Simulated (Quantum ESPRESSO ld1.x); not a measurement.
Species: No2+. Configuration: [Rn] 5f13 6f1 (not the ground configuration).

Calculated with ld1.x of Quantum ESPRESSO 7.5: scalar-relativistic Kohn-Sham, LDA (Slater exchange, VWN5 correlation), spin-polarised, spherical densities, point nucleus; open shells are filled with parallel spins first.

Energy parts (eV):
| part | energy |
|---|---|
| total | -995212.9 |
| kinetic | 1238235.9 |
| electron-nucleus | -2580666.9 |
| Hartree | 362292.6 |
| exchange-correlation | -15074.5 |

Orbitals (lengths in bohr, moments of r in powers of bohr; r(max) is where P^2 peaks; r(90%) holds 90 % of the orbital's charge):
orbital,occ.,eigenvalue (eV),r(90%),r(max),<r^4>
1s down,1,-150392,0.0217,0.0066,1.095e-07
1s up,1,-150392,0.0217,0.0066,1.095e-07
2s up,1,-29321.3,0.0764,0.041,0.00001420
2s down,1,-29321.3,0.0764,0.041,0.00001420
2p up,3,-23275.4,0.0770,0.036,0.00001474
2p down,3,-23275.4,0.0770,0.036,0.00001474
3s up,1,-7653.36,0.185,0.116,0.0005009
3s down,1,-7653.20,0.185,0.116,0.0005009
3p up,3,-6016.23,0.199,0.122,0.0006596
3p down,3,-6016.06,0.199,0.122,0.0006596
3d up,5,-4834.10,0.188,0.101,0.0005181
3d down,5,-4833.96,0.188,0.101,0.0005181
4s up,1,-2077.74,0.386,0.259,0.009641
4s down,1,-2077.63,0.386,0.259,0.009641
4p up,3,-1546.37,0.427,0.282,0.01435
4p down,3,-1546.26,0.427,0.282,0.01435
4d up,5,-1096.20,0.451,0.284,0.01755
4d down,5,-1096.08,0.451,0.284,0.01755
4f up,7,-646.477,0.451,0.242,0.01740
4f down,7,-646.312,0.451,0.242,0.01739
5s up,1,-501.270,0.766,0.523,0.1529
5s down,1,-500.807,0.766,0.523,0.1527
5p up,3,-329.397,0.881,0.589,0.2657
5p down,3,-328.833,0.881,0.589,0.2655
5d up,5,-173.457,1.04,0.654,0.5048
5d down,5,-172.837,1.04,0.654,0.5049
6s up,1,-89.7870,1.69,1.09,3.581
6s down,1,-89.2877,1.69,1.09,3.599
6p up,3,-49.8583,2.17,1.33,9.699
6p down,3,-49.4971,2.18,1.33,9.741
5f up,7,-31.9096,1.60,0.780,3.064
5f down,6,-31.3286,1.60,0.780,3.108
6f up,1,-6.4375,8.23,5.11,1906
6f down,0,-5.8631,8.62,5.23,2275

The highest occupied level is 6f up at -6.437 eV. The density falls to 0.001 e/bohr^3 at r = 3.87 bohr. Summed over all electrons, <r^2> = 83.07 bohr^2, which gives a Langevin (diamagnetic) susceptibility term of -65.8 x 10^-6 cm^3/mol.

Time and hardware: the run behind this needed 1.1 s (wall time) on one thread (processor not recorded).
